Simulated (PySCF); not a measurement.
PySCF input file for C3H5NO2, SMILES N1COCOC=1, M06-2X/def2-TZVP. Geometry optimised at ωB97X-D3(BJ)/def2-SVP. Other conformers were not sampled.

```python
import numpy as np
from pyscf import gto, scf, dft, lo
from pyscf.data import radii
from pyscf.prop.polarizability import rks as pol

mol = gto.M(
    atom='''
    C     1.32118700   -0.10355137    0.21664105
    N     0.89863870    1.07777211    0.05730356
    C    -0.49744836    1.25667891   -0.24381829
    O    -1.16241295    0.05387282   -0.60140672
    C    -0.81996140   -0.96415601    0.26910222
    O     0.57651272   -1.23209749    0.22420653
    H     2.38565937   -0.32109268    0.37531355
    H    -0.59838412    1.92629329   -1.11041975
    H    -0.99716010    1.73243683    0.62335088
    H    -1.33390748   -1.88323694   -0.03964134
    H    -1.08214009   -0.70683690    1.31632321
    ''',
    basis='def2-TZVP',
    charge=0,
    spin=0,
    max_memory=1600,
    verbose=4,
)
mf = dft.RKS(mol, xc='m06-2x').density_fit(auxbasis='def2-universal-jkfit')
mf.grids.level = 4
mf.conv_tol = 1e-10
mf.max_cycle = 100
mf.kernel()
mf.analyze()

dm = mf.make_rdm1()
dma, dmb = (dm[0], dm[1]) if dm.ndim == 3 else (dm / 2, dm / 2)
S, Zs, sl = mol.intor('int1e_ovlp'), mol.atom_charges(), mol.aoslice_by_atom()[:, 2:]
def atom_sum(d, blocks=sl):
    return np.array([d[p0:p1].sum() for p0, p1 in blocks])
pop = {'Mulliken': (atom_sum(np.diag(dma @ S)), atom_sum(np.diag(dmb @ S)))}
for name, c in (('lowdin', lo.orth_ao(mol, 'lowdin', pre_orth_ao=None)), ('meta_lowdin', lo.orth_ao(mol, 'meta_lowdin'))):
    c = S @ c
    pop[name] = (atom_sum(np.diag(c.T @ dma @ c)), atom_sum(np.diag(c.T @ dmb @ c)))
orbo = mf.mo_coeff[:, mf.mo_occ > 0]
c = S @ lo.vec_lowdin(lo.iao.iao(mol, orbo), S)
ref = lo.iao.reference_mol(mol).aoslice_by_atom()[:, 2:]
pop['IAO'] = (atom_sum(np.diag(c.T @ dma @ c), ref), atom_sum(np.diag(c.T @ dmb @ c), ref))
for name, (a, b) in pop.items():
    print(name, 'charges', (Zs - a - b).round(4), 'spin', (a - b).round(4))
PS, RS = (dma + dmb) @ S, (dma - dmb) @ S
mayer = np.array([[(PS[a:b, c:d] * PS[c:d, a:b].T + RS[a:b, c:d] * RS[c:d, a:b].T).sum() for c, d in sl] for a, b in sl])
c = S @ lo.orth_ao(mol, 'lowdin', pre_orth_ao=None)
wa, wb = c.T @ dma @ c, c.T @ dmb @ c
wiberg = np.array([[2 * (wa[a:b, e:f]**2 + wb[a:b, e:f]**2).sum() for e, f in sl] for a, b in sl])
for i in range(mol.natm):
    for j in range(i):
        if max(mayer[i, j], wiberg[i, j]) > 0.1:
            print(f'bond order {mol.atom_symbol(j)}{j + 1}-{mol.atom_symbol(i)}{i + 1}: Mayer {mayer[i, j]:.3f}, Wiberg (Lowdin) {wiberg[i, j]:.3f}')
# multipoles about the centre of nuclear charge
Zn = np.array([gto.charge(mol.atom_pure_symbol(i)) for i in range(mol.natm)])
O = Zn @ mol.atom_coords() / Zn.sum()
R = mol.atom_coords() - O
with mol.with_common_orig(O):
    r, rr = mol.intor('int1e_r'), mol.intor('int1e_rr').reshape(3, 3, mol.nao, mol.nao)
dip = (Zs @ R - np.einsum('xij,ij->x', r, dma + dmb)) * 2.541746473
q2 = np.einsum('a,ax,ay->xy', Zs, R, R) - np.einsum('xyij,ij->xy', rr, dma + dmb)
quad = (1.5 * q2 - 0.5 * np.trace(q2) * np.eye(3)) * 1.3450342
print('dipole / D', dip.round(4), 'traceless quadrupole (Buckingham) / D A', quad.round(4))
# charges fitted to the electrostatic potential on shells of 1.4 to 2.0 van der Waals radii
rv = radii.VDW[Zn]
leb = dft.LebedevGrid.MakeAngularGrid(50)[:, :3]
pts = np.vstack([p for s in (1.4, 1.6, 1.8, 2.0) for i in range(mol.natm) for p in [mol.atom_coord(i) + s * rv[i] * leb]
                 for p in [p[(np.linalg.norm(p[:, None] - mol.atom_coords(), axis=2) >= s * rv - 1e-6).all(1)]]])
A = 1 / np.linalg.norm(pts[:, None] - mol.atom_coords(), axis=2)
V = A @ Zs - np.hstack([np.einsum('gij,ij->g', mol.intor('int1e_grids', grids=p), dma + dmb) for p in np.array_split(pts, 40)])
n = mol.natm
esp = np.linalg.solve(np.block([[A.T @ A, np.ones((n, 1))], [np.ones((1, n)), np.zeros((1, 1))]]), np.r_[A.T @ V, mol.charge])[:n]
print('ESP charges', esp.round(4))
p = pol.Polarizability(mf)
p.max_cycle_cphf = 60
try:
    alpha = p.polarizability()
except RuntimeError as err:
    print('polarisability failed:', err)
```

Program output:

```
PySCF version 2.14.0

[INPUT] verbose = 4
[INPUT] num. atoms = 11
[INPUT] num. electrons = 46
[INPUT] charge = 0
[INPUT] spin (= nelec alpha-beta = 2S) = 0
[INPUT] symmetry False subgroup None
[INPUT] Mole.unit = angstrom
[INPUT] Symbol           X                Y                Z      unit          X                Y                Z       unit  Magmom
[INPUT]  1 C      1.321187000000  -0.103551370000   0.216641050000 AA    2.496681589336  -0.195683729124   0.409392251838 Bohr   0.0
[INPUT]  2 N      0.898638700000   1.077772110000   0.057303560000 AA    1.698181027935   2.036694112595   0.108288034363 Bohr   0.0
[INPUT]  3 C     -0.497448360000   1.256678910000  -0.243818290000 AA   -0.940041161514   2.374778966417  -0.460749792260 Bohr   0.0
[INPUT]  4 O     -1.162412950000   0.053872820000  -0.601406720000 AA   -2.196642119148   0.101804875358  -1.136493990273 Bohr   0.0
[INPUT]  5 C     -0.819961400000  -0.964156010000   0.269102220000 AA   -1.549502478715  -1.821990800253   0.508529495312 Bohr   0.0
[INPUT]  6 O      0.576512720000  -1.232097490000   0.224206530000 AA    1.089451148128  -2.328326814864   0.423688937039 Bohr   0.0
[INPUT]  7 H      2.385659370000  -0.321092680000   0.375313550000 AA    4.508242835802  -0.606777225803   0.709239820338 Bohr   0.0
[INPUT]  8 H     -0.598384120000   1.926293290000  -1.110419750000 AA   -1.130782104089   3.640166753687  -2.098389210808 Bohr   0.0
[INPUT]  9 H     -0.997160100000   1.732436830000   0.623350880000 AA   -1.884359491344   3.273831136810   1.177962442707 Bohr   0.0
[INPUT] 10 H     -1.333907480000  -1.883236940000  -0.039641340000 AA   -2.520719812709  -3.558802044264  -0.074911275811 Bohr   0.0
[INPUT] 11 H     -1.082140090000  -0.706836900000   1.316323210000 AA   -2.044948398512  -1.335728155737   2.487490358308 Bohr   0.0

nuclear repulsion = 249.933196886611
number of shells = 86
number of NR pGTOs = 316
number of NR cGTOs = 216
basis = def2-TZVP
ecp = {}


[...]
MO #185 energy= 5.30665582261541   occ= 0
MO #186 energy= 5.3947590563551    occ= 0
MO #187 energy= 5.43746060329862   occ= 0
MO #188 energy= 5.47489870884506   occ= 0
MO #189 energy= 5.51257355496671   occ= 0
MO #190 energy= 5.62242292485598   occ= 0
MO #191 energy= 5.67687179752593   occ= 0
MO #192 energy= 5.73296146480095   occ= 0
MO #193 energy= 5.81037086801598   occ= 0
MO #194 energy= 5.84149764844975   occ= 0
MO #195 energy= 5.90777200377521   occ= 0
MO #196 energy= 6.02655399105955   occ= 0
MO #197 energy= 6.1305449027463    occ= 0
MO #198 energy= 6.17894549523666   occ= 0
MO #199 energy= 6.22265170841813   occ= 0
MO #200 energy= 6.42564641178739   occ= 0
MO #201 energy= 6.61960175340505   occ= 0
MO #202 energy= 6.66576757740062   occ= 0
MO #203 energy= 6.71034352873199   occ= 0
MO #204 energy= 6.75158568866227   occ= 0
MO #205 energy= 6.82460706395612   occ= 0
MO #206 energy= 6.89288110877223   occ= 0
MO #207 energy= 7.11189060933061   occ= 0
MO #208 energy= 7.12951945573048   occ= 0
MO #209 energy= 7.21328017874308   occ= 0
MO #210 energy= 7.24008502258493   occ= 0
MO #211 energy= 22.5368660156016   occ= 0
MO #212 energy= 22.6209301312206   occ= 0
MO #213 energy= 22.9240931957543   occ= 0
MO #214 energy= 32.4474180051929   occ= 0
MO #215 energy= 44.1082017425968   occ= 0
MO #216 energy= 44.1726602751746   occ= 0
 ** Mulliken pop on meta-lowdin orthogonal AOs  **
 ** Mulliken pop  **
pop of  0 C 1s            1.99995
pop of  0 C 2s            0.94003
pop of  0 C 3s            0.00686
pop of  0 C 4s            0.00139
pop of  0 C 5s            0.00025
pop of  0 C 2px           1.02251
pop of  0 C 2py           0.84548
pop of  0 C 2pz           0.91195
pop of  0 C 3px           0.00514
pop of  0 C 3py           0.01728
pop of  0 C 3pz           0.00218
pop of  0 C 4px           0.00078
pop of  0 C 4py           0.00103
pop of  0 C 4pz           0.00033
pop of  0 C 3dxy          0.00453
pop of  0 C 3dyz          0.00650
pop of  0 C 3dz^2         0.00200
pop of  0 C 3dxz          0.00173
pop of  0 C 3dx2-y2       0.00315
pop of  0 C 4dxy          0.00011
pop of  0 C 4dyz          0.00004
pop of  0 C 4dz^2         0.00016
pop of  0 C 4dxz          0.00004
pop of  0 C 4dx2-y2       0.00084
pop of  0 C 4f-3          0.00044
pop of  0 C 4f-2          0.00011
pop of  0 C 4f-1          0.00059
pop of  0 C 4f+0          0.00050
pop of  0 C 4f+1          0.00071
pop of  0 C 4f+2          0.00011
pop of  0 C 4f+3          0.00066
pop of  1 N 1s            1.99996
pop of  1 N 2s            1.38326
pop of  1 N 3s            0.00951
pop of  1 N 4s            0.00052
pop of  1 N 5s            0.00005
pop of  1 N 2px           1.26257
pop of  1 N 2py           1.43314
pop of  1 N 2pz           1.21405
pop of  1 N 3px           0.00713
pop of  1 N 3py           0.00748
pop of  1 N 3pz           0.00561
pop of  1 N 4px           0.00023
pop of  1 N 4py           0.00038
pop of  1 N 4pz           0.00016
pop of  1 N 3dxy          0.00191
pop of  1 N 3dyz          0.00334
pop of  1 N 3dz^2         0.00294
pop of  1 N 3dxz          0.00064
pop of  1 N 3dx2-y2       0.00394
pop of  1 N 4dxy          0.00011
pop of  1 N 4dyz          0.00007
pop of  1 N 4dz^2         0.00022
pop of  1 N 4dxz          0.00013
pop of  1 N 4dx2-y2       0.00024
pop of  1 N 4f-3          0.00028
pop of  1 N 4f-2          0.00014
pop of  1 N 4f-1          0.00028
pop of  1 N 4f+0          0.00016
pop of  1 N 4f+1          0.00014
pop of  1 N 4f+2          0.00011
pop of  1 N 4f+3          0.00067
pop of  2 C 1s            1.99995
pop of  2 C 2s            0.98737
pop of  2 C 3s            0.00441
pop of  2 C 4s            0.00114
pop of  2 C 5s            0.00011
pop of  2 C 2px           0.87407
pop of  2 C 2py           0.87853
pop of  2 C 2pz           1.12324
pop of  2 C 3px           0.00932
pop of  2 C 3py           0.00633
pop of  2 C 3pz           0.00450
pop of  2 C 4px           0.00074
pop of  2 C 4py           0.00051
pop of  2 C 4pz           0.00049
pop of  2 C 3dxy          0.00380
pop of  2 C 3dyz          0.00295
pop of  2 C 3dz^2         0.00258
pop of  2 C 3dxz          0.00243
pop of  2 C 3dx2-y2       0.00331
pop of  2 C 4dxy          0.00024
pop of  2 C 4dyz          0.00027
pop of  2 C 4dz^2         0.00014
pop of  2 C 4dxz          0.00015
pop of  2 C 4dx2-y2       0.00014
pop of  2 C 4f-3          0.00017
pop of  2 C 4f-2          0.00027
pop of  2 C 4f-1          0.00070
pop of  2 C 4f+0          0.00007
pop of  2 C 4f+1          0.00024
pop of  2 C 4f+2          0.00028
pop of  2 C 4f+3          0.00036
pop of  3 O 1s            1.99998
pop of  3 O 2s            1.61908
pop of  3 O 3s            0.00522
pop of  3 O 4s            0.00065
pop of  3 O 5s            0.00004
pop of  3 O 2px           1.77298
pop of  3 O 2py           1.28962
pop of  3 O 2pz           1.68975
pop of  3 O 3px           0.00478
pop of  3 O 3py           0.00553
pop of  3 O 3pz           0.00454
pop of  3 O 4px           0.00056
pop of  3 O 4py           0.00036
pop of  3 O 4pz           0.00050
pop of  3 O 3dxy          0.00178
pop of  3 O 3dyz          0.00264
pop of  3 O 3dz^2         0.00191
pop of  3 O 3dxz          0.00334
pop of  3 O 3dx2-y2       0.00103
pop of  3 O 4dxy          0.00011
pop of  3 O 4dyz          0.00009
pop of  3 O 4dz^2         0.00008
pop of  3 O 4dxz          0.00028
pop of  3 O 4dx2-y2       0.00007
pop of  3 O 4f-3          0.00014
pop of  3 O 4f-2          0.00008
pop of  3 O 4f-1          0.00014
pop of  3 O 4f+0          0.00011
pop of  3 O 4f+1          0.00004
pop of  3 O 4f+2          0.00019
pop of  3 O 4f+3          0.00025
pop of  4 C 1s            1.99995
pop of  4 C 2s            0.97475
pop of  4 C 3s            0.00516
pop of  4 C 4s            0.00102
pop of  4 C 5s            0.00012
pop of  4 C 2px           0.78949
pop of  4 C 2py           0.97740
pop of  4 C 2pz           1.00855
pop of  4 C 3px           0.00867
pop of  4 C 3py           0.00616
pop of  4 C 3pz           0.00758
pop of  4 C 4px           0.00040
pop of  4 C 4py           0.00050
pop of  4 C 4pz           0.00065
pop of  4 C 3dxy          0.00343
pop of  4 C 3dyz          0.00313
pop of  4 C 3dz^2         0.00379
pop of  4 C 3dxz          0.00320
pop of  4 C 3dx2-y2       0.00325
pop of  4 C 4dxy          0.00043
pop of  4 C 4dyz          0.00018
pop of  4 C 4dz^2         0.00022
pop of  4 C 4dxz          0.00007
pop of  4 C 4dx2-y2       0.00015
pop of  4 C 4f-3          0.00017
pop of  4 C 4f-2          0.00012
pop of  4 C 4f-1          0.00039
pop of  4 C 4f+0          0.00055
pop of  4 C 4f+1          0.00032
pop of  4 C 4f+2          0.00018
pop of  4 C 4f+3          0.00052
pop of  5 O 1s            1.99998
pop of  5 O 2s            1.60582
pop of  5 O 3s            0.00501
pop of  5 O 4s            0.00080
pop of  5 O 5s            0.00005
pop of  5 O 2px           1.31905
pop of  5 O 2py           1.60166
pop of  5 O 2pz           1.80827
pop of  5 O 3px           0.00587
pop of  5 O 3py           0.00361
pop of  5 O 3pz           0.00505
pop of  5 O 4px           0.00050
pop of  5 O 4py           0.00051
pop of  5 O 4pz           0.00077
pop of  5 O 3dxy          0.00285
pop of  5 O 3dyz          0.00212
pop of  5 O 3dz^2         0.00306
pop of  5 O 3dxz          0.00020
pop of  5 O 3dx2-y2       0.00267
pop of  5 O 4dxy          0.00010
pop of  5 O 4dyz          0.00009
pop of  5 O 4dz^2         0.00029
pop of  5 O 4dxz          0.00007
pop of  5 O 4dx2-y2       0.00013
pop of  5 O 4f-3          0.00009
pop of  5 O 4f-2          0.00005
pop of  5 O 4f-1          0.00019
pop of  5 O 4f+0          0.00019
pop of  5 O 4f+1          0.00020
pop of  5 O 4f+2          0.00002
pop of  5 O 4f+3          0.00035
pop of  6 H 1s            0.85536
pop of  6 H 2s            0.00756
pop of  6 H 3s            0.00348
pop of  6 H 2px           0.00115
pop of  6 H 2py           0.00031
pop of  6 H 2pz           0.00004
pop of  7 H 1s            0.85264
pop of  7 H 2s            0.00628
pop of  7 H 3s            0.00307
pop of  7 H 2px           0.00018
pop of  7 H 2py           0.00044
pop of  7 H 2pz           0.00063
pop of  8 H 1s            0.88531
pop of  8 H 2s            0.00527
pop of  8 H 3s            0.00283
pop of  8 H 2px           0.00042
pop of  8 H 2py           0.00032
pop of  8 H 2pz           0.00065
pop of  9 H 1s            0.85038
pop of  9 H 2s            0.00706
pop of  9 H 3s            0.00325
pop of  9 H 2px           0.00036
pop of  9 H 2py           0.00074
pop of  9 H 2pz           0.00019
pop of  10 H 1s           0.90074
pop of  10 H 2s           0.00523
pop of  10 H 3s           0.00292
pop of  10 H 2px          0.00031
pop of  10 H 2py          0.00023
pop of  10 H 2pz          0.00110
 [note: PySCF takes these on meta-Lowdin orbitals]
 ** Mulliken atomic charges  **
charge of    0C =      0.22263
charge of    1N =     -0.33938
charge of    2C =      0.09118
charge of    3O =     -0.40588
charge of    4C =      0.19949
charge of    5O =     -0.36962
charge of    6H =      0.13211
charge of    7H =      0.13677
charge of    8H =      0.10519
charge of    9H =      0.13803
charge of   10H =      0.08948
Dipole moment(X, Y, Z, Debye): -0.83269, -0.63246,  0.98731
Mulliken charges [ 0.0842 -0.244  -0.0157 -0.3064  0.0447 -0.2688  0.1479  0.1433  0.1404
  0.1447  0.1296] spin [0. 0. 0. 0. 0. 0. 0. 0. 0. 0. 0.]
lowdin charges [-0.3442  0.0564 -0.3568  0.1647 -0.3711  0.2116  0.1366  0.1338  0.1234
  0.1283  0.1172] spin [0. 0. 0. 0. 0. 0. 0. 0. 0. 0. 0.]
meta_lowdin charges [ 0.2226 -0.3394  0.0912 -0.4059  0.1995 -0.3696  0.1321  0.1368  0.1052
  0.138   0.0895] spin [0. 0. 0. 0. 0. 0. 0. 0. 0. 0. 0.]
IAO charges [ 0.2209 -0.3746  0.0503 -0.4171  0.151  -0.3837  0.164   0.1688  0.1335
  0.1711  0.1158] spin [0. 0. 0. 0. 0. 0. 0. 0. 0. 0. 0.]
bond order C1-N2: Mayer 1.946, Wiberg (Lowdin) 2.294
bond order C1-C3: Mayer 0.035, Wiberg (Lowdin) 0.291
bond order N2-C3: Mayer 1.001, Wiberg (Lowdin) 1.386
bond order C3-O4: Mayer 0.942, Wiberg (Lowdin) 1.441
bond order C1-C5: Mayer 0.027, Wiberg (Lowdin) 0.204
bond order C3-C5: Mayer 0.033, Wiberg (Lowdin) 0.210
bond order O4-C5: Mayer 1.034, Wiberg (Lowdin) 1.575
bond order C1-O6: Mayer 1.105, Wiberg (Lowdin) 1.656
bond order N2-O6: Mayer 0.036, Wiberg (Lowdin) 0.170
bond order C5-O6: Mayer 0.928, Wiberg (Lowdin) 1.409
bond order C1-H7: Mayer 0.955, Wiberg (Lowdin) 0.869
bond order C3-H8: Mayer 0.959, Wiberg (Lowdin) 0.882
bond order C3-H9: Mayer 0.975, Wiberg (Lowdin) 0.882
bond order C5-H10: Mayer 0.964, Wiberg (Lowdin) 0.900
bond order C5-H11: Mayer 0.978, Wiberg (Lowdin) 0.891
dipole / D [-0.8327 -0.6325  0.9873] traceless quadrupole (Buckingham) / D A [[ 1.1329 -2.2507 -2.1576]
 [-2.2507 -0.7726 -1.5562]
 [-2.1576 -1.5562 -0.3603]]
ESP charges [ 0.6685 -0.7576  0.4919 -0.4747  0.2986 -0.4629  0.0179  0.0609  0.0092
  0.1101  0.0382]
Isotropic polarizability 46.4779560179
Polarizability anisotropy 14.6656289571
```

The calculation finished and met its thresholds. Polarizabilities are in bohr³. The anisotropy PySCF prints uses only the diagonal elements of the tensor in this frame; the off-diagonal elements (xy −1.65, xz 1.14, yz −3.09) are left out, so the rotationally invariant anisotropy is larger.
